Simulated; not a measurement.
Reactions of C3H6GeO (`C#C[O][GeH2][CH3]`).

Gas-phase electronic energies from the program, PBE0-D4/def2-TZVP geometries. CCSD(T)/CBS adds triple-zeta CCSD(T) − MP2 to the extrapolated MP2 energy (def2 sets, frozen cores). This one scheme is used for every species. DFT in def2-TZVPP. For Br, Ge outer-core shells are correlated without core-valence functions, which leaves a few kJ/mol of doubt a bond. Scalar relativity is left out up to krypton. Each species was taken in one conformer, which may not be the lowest.

| reaction | PBE0-D4 (eV) | HF/CBS(def2) (eV) | CCSD/CBS(def2) (eV) |
| --- | --- | --- | --- |
| `C#C[O][GeH2][CH3]` + `C1=CC1` → `[CH3][GeH2][C]1=CC1` + `C#CO` | 0.41 | 0.58 | 0.44 |
| `C#C[O][GeH2][CH3]` + HBr → `[CH3][GeH2][Br]` + `C#CO` | -0.44 | -0.43 | -0.40 |
| `C#C[O][GeH2][CH3]` + `OC=S` → `[CH3][GeH2][O]C=S` + `C#CO` | 0.14 | 0.12 | 0.12 |
| `C#C[O][GeH2][CH3]` + CH₃SH → `C[S][GeH2][CH3]` + `C#CO` | -0.03 | 0.19 | 0.04 |
| `C#C[O][GeH2][CH3]` + HCl → `[CH3][GeH2][Cl]` + `C#CO` | -0.34 | -0.35 | -0.30 |

(1) Give the CCSD(T)/CBS values in the same order. (Estimate.)

Largest T1 diagnostic: 0.018, for `OC=S`.

Answers

(1) The program gave: 0.44, -0.38, 0.13, 0.03, -0.27 eV.

Wall times of runs on species here: PBE0-D4/def2-TZVP relaxation (12 runs), 0.65 to 89 s each. They ran on 2 to 4 threads of various AMD EPYC, Arm Neoverse and Intel Xeon processors (where recorded), plus one NVIDIA H100 GPU for one of the runs. Some shared hosts and GPUs; development build.
